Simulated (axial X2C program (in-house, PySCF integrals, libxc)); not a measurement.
## Worked dissociation energy of BeAt: HF, scalar-relativistic

Calculated with an in-house relativistic program for diatomic molecules. Spin-free means the one-electron spin-free X2C Hamiltonian. Basis: At dyall-cv3z [12s14p10d5f1g], Be dyall-cv3z [8s8p3d1f] (cores contracted in-house); Gaussian nuclei, density fitting, unrestricted open shells. Masses: At 209.987 u, Be 9.012 u.

Molecular state: M_S = 1/2, Λ = 0 (beyond evenly filled blocks: σα).

* E(At) (2M_S = 1, M_L = 0): -22867.473556 hartree
* E(Be) (2M_S = 0, M_L = 0): -14.575529 hartree
* E(BeAt) at Re: -22882.122867 hartree
* ωe: 566.4 cm⁻¹
* ωexe: 2.7 cm⁻¹

**Question.** Work out De and D0.

**Answer.** De = -22867.473556 + (-14.575529) − (-22882.122867) = 0.07378 hartree = 2.008 eV. The zero-point energy is ωe/2 − ωexe/4 = 283 cm⁻¹ = 0.035 eV, so D0 = 1.973 eV.

One determinant describes the state; a PBE0 search over occupations chose it and may have missed a lower one. De is counted from the lowest determinant-based energies of the atoms at the same level, without counterpoise correction. Spin-free De lacks the spin–orbit lowering of the heavy p-block atom, a tenth of an eV or more for 4p and 5p, up to an eV for 6p and one to two eV for 7p atoms, less what an open-shell molecule gains itself.

Hartree–Fock lacks correlation and underbinds, often by eV.

Each atomic determinant is the lowest at this level and need not be a pure term. Totals compare only within one Hamiltonian and basis.

Run time: the run behind this (2 atoms in its input) needed 3.5 s of wall time on 2 threads of Arm Neoverse V1. The host was shared with other jobs, which can slow a run.
